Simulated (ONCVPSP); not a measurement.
## Configuration tests for chlorine (ONCV)

```
Element                 : chlorine
Generator               : ONCVPSP 4.0.1
Type                    : optimised norm-conserving Vanderbilt (ONCV)
Functional              : LDA (Perdew-Wang 92)
Relativity              : scalar-relativistic
Frozen core             : [Ne]
Valence charge          : 7
Reference configuration : 3s2 3p5
Partial waves           : 3s: rc 1.20 bohr, ncon 4, nbas 8, qcut 6.2 1/bohr, 2 projectors, debl 3.6 Ha; 3p: rc 1.40 bohr, ncon 4, nbas 7, qcut 6.6 1/bohr, 2 projectors, debl 0.6 Ha; d scattering state at 0.15 Ha: rc 1.50 bohr, ncon 3, nbas 6, qcut 5.5 1/bohr, 2 projectors, debl 3.7 Ha
Local potential         : polynomial inside 0.90 bohr (lpopt 4, dvloc0 0 Ha)
Core correction         : none
```

Energies are relative to the spin-unpolarised reference configuration 3s2 3p5; without spin polarisation the order of configurations can differ from experiment.

```csv
valence configuration,charge,ΔE all-electron (eV),error AE − PS (meV)
3s2 3p4,+1,13.969,+1.4
3s2 3p3,+2,39.496,+19
3s2 3p2,+3,77.891,+87
3s2 3p1,+4,130.262,+265
```

Levels in the configuration 3s2 3p2:

```csv
level,all-electron (eV),pseudo (eV)
3s,-58.846,-58.723
3p,-45.216,-45.103
```

The ONCVPSP run behind this took 6.1 s of wall time on one thread (processor not recorded). Launch command: `oncvpsp.x < Cl.dat > Cl.out`.
